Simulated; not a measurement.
All-electron atom: Bk+ in [Rn] 5f9 7s1. Method: Dirac Kohn-Sham, LDA (Slater exchange, Perdew-Wang correlation), spin-unpolarised, spherical densities, point nucleus; open shells are shared between the two j in proportion to 2j + 1; computed with a radial shooting solver on a logarithmic mesh with Libxc functionals.

Normalised radial functions P(r) = r R(r) (large component), r in bohr:

r           6p1/2    5f5/2
0.002538   0.0347   0.0000
0.003468   0.0468   0.0000
0.004775   0.0639   0.0000
0.006576   0.0870   0.0001
0.008984   0.1155   0.0001
0.01237    0.1485   0.0005
0.01704    0.1775   0.0013
0.02346    0.1850   0.0039
0.03206    0.1464   0.0106
0.04415    0.0369   0.0281
0.06079   -0.1277   0.0686
0.08305   -0.2494   0.1470
0.1144    -0.1835   0.2780
0.1575     0.1116   0.4313
0.2169     0.3534   0.5025
0.2963     0.1579   0.3527
0.4081    -0.3590  -0.0745
0.562     -0.4741  -0.6080
0.7678     0.1157  -0.9373
1.057      0.8137  -0.9313
1.456      0.9449  -0.6936
2.005      0.6024  -0.4176
2.739      0.2398  -0.2132
3.772      0.0541  -0.0875
5.195      0.0061  -0.0270
7.097      0.0003  -0.0056
9.774      0.0000  -0.0006

6p1/2: eigenvalue -39.972 eV, 4 radial nodes at r = 0.0477, 0.142, 0.328, 0.733 bohr, <r> = 1.49 bohr, 90 % of the charge inside 2.15 bohr. 5f5/2: eigenvalue -11.019 eV, 1 radial node at r = 0.390 bohr, <r> = 1.22 bohr, 90 % of the charge inside 1.98 bohr.

Timing: the calculation behind this took 0.25 s on one thread (processor not recorded).
